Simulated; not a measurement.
A first, cheap relaxation of CH₄F₂OSi₂, SMILES `FC1(F)O[SiH2][SiH2]1`.

```yaml
crystal:
  periodic: [false, false, false]
  atoms:
    - {symbol: F, position_ang: [-2.272600, -0.532000, 0.336000]}
    - {symbol: C, position_ang: [-1.013200, -0.642700, 0.043900]}
    - {symbol: F, position_ang: [-0.738800, -1.943200, 0.211100]}
    - {symbol: O, position_ang: [-0.583600, -0.123700, -1.287500]}
    - {symbol: Si, position_ang: [0.946600, 0.211500, -0.993600]}
    - {symbol: Si, position_ang: [0.112300, 0.589600, 1.033800]}
    - {symbol: H, position_ang: [1.413400, 1.409700, -1.744100]}
    - {symbol: H, position_ang: [1.831000, -0.968800, -1.165800]}
    - {symbol: H, position_ang: [0.844000, 0.013300, 2.251800]}
    - {symbol: H, position_ang: [-0.456100, 1.935200, 1.317400]}
basis:
  gaussian: {orbitals: def2-SVP}
hamiltonian: {xc: pbe, dispersion: d4}
relax: {f_tol: 0.03, max_steps: 200}
```

```sh
$ dft run in.yaml --threads 4 --pin off --events-out ev --progress --plain --max-ram 10444MiB
```

Output, abridged:

```
Functional definition: PBE
mean field -24308.95857343 eV, -893.3377503695 hartree, gradient 6.6e-5 eV, S^2 0.000000; 0 other end points of the search recorded, 0 dependent functions left out
relax step   1: F+E_penalty+E_count = -24309.21170914 eV  Δ(F+E_penalty+E_count) = +0.000e0 eV  max|allowed force component| = 5.415e0 eV/Å  Δτ_max = 0.0000 Å  (27 SCF iters, accepted)
mean field -24309.69032406 eV, -893.3646417092 hartree, gradient 2.1e-5 eV, S^2 0.000000; 0 other end points of the search recorded, 0 dependent functions left out
relax step   2: F+E_penalty+E_count = -24309.94015910 eV  Δ(F+E_penalty+E_count) = -7.284e-1 eV  max|allowed force component| = 2.361e0 eV/Å  Δτ_max = 0.1905 Å  (35 SCF iters, accepted)
mean field -24309.85731253 eV, -893.3707784225 hartree, gradient 1.4e-5 eV, S^2 0.000000; 0 other end points of the search recorded, 0 dependent functions left out
relax step   3: F+E_penalty+E_count = -24310.10593850 eV  Δ(F+E_penalty+E_count) = -1.658e-1 eV  max|allowed force component| = 9.710e-1 eV/Å  Δτ_max = 0.1014 Å  (29 SCF iters, accepted)
mean field -24309.91306915 eV, -893.3728274403 hartree, gradient 1.8e-5 eV, S^2 0.000000; 0 other end points of the search recorded, 0 dependent functions left out
relax step   4: F+E_penalty+E_count = -24310.16103810 eV  Δ(F+E_penalty+E_count) = -5.510e-2 eV  max|allowed force component| = 1.787e-1 eV/Å  Δτ_max = 0.0680 Å  (30 SCF iters, accepted)
mean field -24309.89313686 eV, -893.3720949421 hartree, gradient 1.7e-5 eV, S^2 0.000000; 0 other end points of the search recorded, 0 dependent functions left out
relax step   5: F+E_penalty+E_count = -24310.14146212 eV  Δ(F+E_penalty+E_count) = +1.958e-2 eV  max|allowed force component| = 5.552e-1 eV/Å  Δτ_max = 0.1584 Å  (34 SCF iters, rejected (line search))
mean field -24309.92674505 eV, -893.3733300205 hartree, gradient 1.3e-5 eV, S^2 0.000000; 0 other end points of the search recorded, 0 dependent functions left out
relax step   6: F+E_penalty+E_count = -24310.17448327 eV  Δ(F+E_penalty+E_count) = -1.345e-2 eV  max|allowed force component| = 8.637e-2 eV/Å  Δτ_max = 0.0777 Å  (30 SCF iters, accepted)
mean field -24309.93199491 eV, -893.3735229493 hartree, gradient 1.0e-5 eV, S^2 0.000000; 0 other end points of the search recorded, 0 dependent functions left out
relax step   7: F+E_penalty+E_count = -24310.17961986 eV  Δ(F+E_penalty+E_count) = -5.137e-3 eV  max|allowed force component| = 2.007e-1 eV/Å  Δτ_max = 0.0737 Å  (29 SCF iters, accepted)
mean field -24309.92971163 eV, -893.3734390401 hartree, gradient 1.5e-5 eV, S^2 0.000000; 0 other end points of the search recorded, 0 dependent functions left out
relax step   8: F+E_penalty+E_count = -24310.17746799 eV  Δ(F+E_penalty+E_count) = +2.152e-3 eV  max|allowed force component| = 4.960e-1 eV/Å  Δτ_max = 0.1500 Å  (34 SCF iters, rejected (line search))
mean field -24309.93833281 eV, -893.3737558626 hartree, gradient 1.2e-5 eV, S^2 0.000000; 0 other end points of the search recorded, 0 dependent functions left out
relax step   9: F+E_penalty+E_count = -24310.18569558 eV  Δ(F+E_penalty+E_count) = -6.076e-3 eV  max|allowed force component| = 7.081e-2 eV/Å  Δτ_max = 0.0733 Å  (28 SCF iters, accepted)
mean field -24309.94097456 eV, -893.3738529451 hartree, gradient 1.2e-5 eV, S^2 0.000000; 0 other end points of the search recorded, 0 dependent functions left out
relax step  10: F+E_penalty+E_count = -24310.18826106 eV  Δ(F+E_penalty+E_count) = -2.565e-3 eV  max|allowed force component| = 6.418e-2 eV/Å  Δτ_max = 0.0739 Å  (28 SCF iters, accepted)
mean field -24309.94203571 eV, -893.3738919419 hartree, gradient 2.6e-5 eV, S^2 0.000000; 0 other end points of the search recorded, 0 dependent functions left out
relax step  11: F+E_penalty+E_count = -24310.18918088 eV  Δ(F+E_penalty+E_count) = -9.198e-4 eV  max|allowed force component| = 1.322e-1 eV/Å  Δτ_max = 0.0542 Å  (28 SCF iters, accepted)
mean field -24309.94266219 eV, -893.3739149644 hartree, gradient 1.8e-5 eV, S^2 0.000000; 0 other end points of the search recorded, 0 dependent functions left out
relax step  12: F+E_penalty+E_count = -24310.18981655 eV  Δ(F+E_penalty+E_count) = -6.357e-4 eV  max|allowed force component| = 1.174e-1 eV/Å  Δτ_max = 0.0197 Å  (29 SCF iters, accepted)
mean field -24309.94313107 eV, -893.3739321956 hartree, gradient 1.9e-5 eV, S^2 0.000000; 0 other end points of the search recorded, 0 dependent functions left out
relax step  13: F+E_penalty+E_count = -24310.19028218 eV  Δ(F+E_penalty+E_count) = -4.656e-4 eV  max|allowed force component| = 6.648e-2 eV/Å  Δτ_max = 0.0267 Å  (30 SCF iters, accepted)
mean field -24309.94327485 eV, -893.3739374792 hartree, gradient 1.9e-5 eV, S^2 0.000000; 0 other end points of the search recorded, 0 dependent functions left out
relax step  14: F+E_penalty+E_count = -24310.19040485 eV  Δ(F+E_penalty+E_count) = -1.227e-4 eV  max|allowed force component| = 5.042e-2 eV/Å  Δτ_max = 0.0257 Å  (28 SCF iters, accepted)
mean field -24309.94341718 eV, -893.3739427100 hartree, gradient 1.9e-5 eV, S^2 0.000000; 0 other end points of the search recorded, 0 dependent functions left out
relax step  15: F+E_penalty+E_count = -24310.19055142 eV  Δ(F+E_penalty+E_count) = -1.466e-4 eV  max|allowed force component| = 2.976e-2 eV/Å  Δτ_max = 0.0091 Å  (30 SCF iters, accepted)
mean field -24309.94341718 eV, -893.3739427100 hartree, gradient 1.9e-5 eV, S^2 0.000000; 1 other end points of the search recorded, 0 dependent functions left out
Total energy: -24310.19058353 eV, -893.3830259057 hartree
Atom 0 at    -2.296472    -0.137209    -0.077442 Å, force     0.007152     0.004862    -0.003214 eV/Å
Atom 1 at    -1.033167    -0.628850     0.077351 Å, force     0.001990    -0.026034    -0.028610 eV/Å
Atom 2 at    -1.168591    -1.899622     0.559635 Å, force     0.006840     0.015646    -0.006277 eV/Å
Atom 3 at    -0.405369    -0.677134    -1.168426 Å, force    -0.029757    -0.006464     0.029581 eV/Å
Atom 4 at     1.049224     0.265650    -1.036197 Å, force     0.004001     0.010299     0.003756 eV/Å
Atom 5 at     0.191217     0.523514     1.122168 Å, force     0.006675     0.007866     0.008112 eV/Å
Atom 6 at     1.031786     1.407608    -2.010747 Å, force    -0.000221    -0.000669    -0.000616 eV/Å
Atom 7 at     2.260931    -0.585479    -1.282490 Å, force     0.004381    -0.003114    -0.001141 eV/Å
Atom 8 at     0.852638    -0.160801     2.283812 Å, force    -0.000299    -0.000280    -0.000544 eV/Å
Atom 9 at    -0.399197     1.841221     1.535336 Å, force    -0.000762    -0.002112    -0.001047 eV/Å
Dipole moment:     0.490011     0.368953     0.167641 e Å
```

Run time 21 s (4 threads of an Arm Neoverse V1 on a shared host); peak host memory 0.16 GiB.
